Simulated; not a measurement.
Species: GaN, charge 0, triplet. GaN (SMILES [N]=[Ga], triplet).
B3LYP-D3(BJ)/def2-TZVP minimum from the program:
```
Ga
N 1 1.8643
```
Charge 0, spin multiplicity 3.

Atomisation energy term by term, kcal/mol (programs: the program). UHF or UKS for unpaired electrons; spin-orbit terms are left out. Correlated methods leave the cores frozen (noble-gas shells, and filled d and f shells in the p block). No relativity. CBS(X,Y): correlation extrapolated as X^-3, Hartree-Fock from the larger set (Q,5: extrapolated as (X+1)exp(-9√X)). A bracket is a step between two methods taken in the basis named. Where a partner has so few electrons that a lower coupled-cluster level is exact, that level stands in. The UHF reference of GaN ([N]=[Ga], triplet) is spin-contaminated (<S^2> up to 0.11 over the pure value in the sets run). The determinant of GaN ([N]=[Ga], triplet) is a saddle point of the SCF energy; a lower one exists. The terms and D0 refer to the triplet state that was run, which need not be the ground state: the short bond points to ³Π rather than the close-lying, longer-bonded ³Σ⁻.

| term | basis | kcal/mol |
|---|---|---|
| Hartree-Fock | CBS(cc-pVQZ,cc-pV5Z) | 2.27 |
| CCSD correlation | CBS(cc-pVQZ,cc-pV5Z) | 39.41 |
| (T) | CBS(cc-pVQZ,cc-pV5Z) | 4.93 |
| CCSDT(Q) - CCSD(T) | cc-pVQZ | 1.49 |
| CCSDTQ - CCSDT(Q) | cc-pVDZ | -0.11 |
| minus zero-point energy | B3LYP-D3(BJ)/def2-TZVP, harmonic | -0.85 |
| sum: D0 |  | 47.1 |

The step beyond CCSD(T) by other levels: CCSDTQ in cc-pVDZ 1.55; CCSDT(Q) in cc-pVDZ 1.67; CCSDT(Q) in cc-pVTZ 1.51 kcal/mol.
